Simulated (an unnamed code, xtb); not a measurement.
One start, two levels: TaF5 (intended: SMILES [F][Ta]([F])([F])([F])[F]), every atom displaced at random, sigma 0.20 A.

```xyz
6

Ta    -0.2889    -0.0210    -0.2198
F      0.9070     1.4772    -0.2078
F     -0.6752    -1.5054     0.1123
F     -1.2683     0.9671     0.9065
F      0.1566    -0.2148    -1.6216
F      1.1688    -0.7030     1.0304
```
Charge 0, spin multiplicity 1.

With GFN2-xTB as run in xtb the first stationary point (minimum) lies 344.2 kJ/mol below the start; the intended bonds are there; point group D3h.

Problem. What does PBE0/def2-TZVP with def2 ECPs, restricted as run in the unnamed code give from the same start?

Solution. The same connectivity: the first stationary point (minimum) lies 819.7 kJ/mol below the start; the intended bonds are there; point group D3h.
Distances (Å): Ta1–F2 1.876, Ta1–F3 1.876, Ta1–F4 1.846, Ta1–F5 1.846, Ta1–F6 1.846; angles (°): F2–Ta1–F3 180.0, F2–Ta1–F4 90.0, F2–Ta1–F5 90.0, F2–Ta1–F6 90.0, F3–Ta1–F4 90.0, F3–Ta1–F5 90.0, F3–Ta1–F6 90.0, F4–Ta1–F5 120.0, F4–Ta1–F6 120.0, F5–Ta1–F6 120.0. Spin–orbit coupling is left out, which matters for heavy atoms. Bonds are judged by distance (1.2 times the sum of covalent radii, 1.32 for bridging hydrogen, 1.5 where pieces are held stiffly; atoms across a flat four-ring of two O, N, S or halogen bridges, and doubly bridged s-block atoms, are not joined).
